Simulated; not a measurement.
Tl+, configuration [Hg] (the NIST ground configuration). Calculated with a radial shooting solver on a logarithmic mesh with Libxc functionals: scalar-relativistic Kohn-Sham, PBE, spin-unpolarised, spherical densities, finite nucleus; Fermi nuclear charge, rms radius 5.4759 fm.

Normalised radial functions P(r) = r R(r), r in bohr:

```
   r/bohr * 4d, o 4f, + 5p (the largest magnitude, 1.68, reaches the edge; | marks zero, & curves that meet)
  0.00115                             &
 0.001571                             &
 0.002146                             &
 0.002931                             &
 0.003973                             &
 0.005428                             &+
 0.007415                             &+
  0.01013                             & +
  0.01373                             &  +
  0.01876                             o*  +
  0.02562                             o *  +
  0.03473                             o   *+
  0.04744                             |o  +  *
  0.06481                             |&          *
  0.08854                          +  |  o           *
     0.12                      +      |      o       *
   0.1639                        +    |       *   o
    0.224                     *       |  +               o
    0.306      *                      |         +            o
   0.4147  *                          |      +                o
   0.5665         *             +     |                  o
   0.7739            +       *        |          o
    1.057           +               * |    o
    1.433                   +         * o
    1.958                         +   &
    2.674                            +&
    3.625                             &
    4.952                             &
    6.765                             &
    9.242                             &
```

4d: eigenvalue -382.32 eV, 1 radial node at r = 0.194 bohr, <r> = 0.440 bohr, 90 % of the charge inside 0.655 bohr. 4f: eigenvalue -121.32 eV, 0 radial nodes, <r> = 0.468 bohr, 90 % of the charge inside 0.745 bohr. 5p: eigenvalue -83.399 eV, 3 radial nodes at r = 0.0704, 0.203, 0.495 bohr, <r> = 1.01 bohr, 90 % of the charge inside 1.46 bohr.

The run behind this took 0.16 s of wall time on one thread (processor not recorded).
